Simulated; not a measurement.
`B[Si](B)(C)[SiH3]` + `C[Si](O)(O)O` → `BO[Si](C)(O)O` + `B[SiH](C)[SiH3]`  (cleavage of the B–Si bond)

Computed with an electronic-structure code on PBE0-D4/def2-TZVP structures; ΔE is electronic, products minus reactants. CCSD(T)/CBS is the MP2 limit (def2-TZVPP, def2-QZVPP) plus CCSD(T) − MP2 in def2-TZVPP, frozen cores. DFT in def2-TZVPP. Each species was taken in one conformer, which may not be the lowest. Close contacts that the SMILES don't draw, and that count in the energies: H···B 1.31 Å in `B[Si](B)(C)[SiH3]`.

```json
{"level": "PBE-D4", "ΔE (kJ/mol)": "-59.1"}
{"level": "ωB97X-V", "ΔE (kJ/mol)": "-128.1"}
{"level": "ωB97M-V", "ΔE (kJ/mol)": "-112.6"}
{"level": "r2SCAN", "ΔE (kJ/mol)": "-86.0"}
{"level": "MP2/def2-TZVPP", "ΔE (kJ/mol)": "-102.3"}
{"level": "CCSD/def2-TZVPP", "ΔE (kJ/mol)": "-143.5"}
{"level": "HF/CBS(def2)", "ΔE (kJ/mol)": "-265.2"}
{"level": "CCSD/CBS(def2)", "ΔE (kJ/mol)": "-138.0"}
```

Problem. What does CCSD(T)/CBS give? (Best estimate.)

Solution. The calculation gave: -115.9 kJ/mol. The listed levels differ from it by 56.8, -12.2, 3.3, 29.9, 13.6, -27.6, -149.3, -22.1 kJ/mol.

Largest T1 diagnostic among the species: 0.013.

From PBE to PBE0 (25 % exact exchange), in def2-TZVPP and without D4, ΔE moves by −21.4 kJ/mol. In def2-TZVPP, CCSD(T) changes the Hartree–Fock value by +142.3 kJ/mol (the triples alone add +22.1 kJ/mol) and MP2 changes it by +161.4 kJ/mol. The D4 term adds +7.1 kJ/mol with B3LYP and +3.2 kJ/mol with PBE0; it sums over pairs of atoms, weighted by their polarisabilities, and B3LYP, whose exchange is more repulsive, gets the larger term.

B3LYP here is the variant with VWN-RPA as its local correlation; programs differ in this.

CCSD(T)/CBS has its own doubt, a few kJ/mol and more with outer-core shells, so smaller differences from it don't rank the levels.

Wall-clock times of runs on species here (11 to 15 atoms): PBE-D4/def2-TZVPP single point (4 runs), 1.2 to 4 s each on 2 to 4 threads, plus one NVIDIA H100 GPU for one of the runs; PBE0-D4/def2-TZVP vibrational analysis (3 runs), 68 s to 3.2 min each on 4 threads. They ran on AMD EPYC 7R13 or Arm Neoverse V1 (where recorded). Some hosts and some GPUs were shared, so the times are rough. The program was a development build.
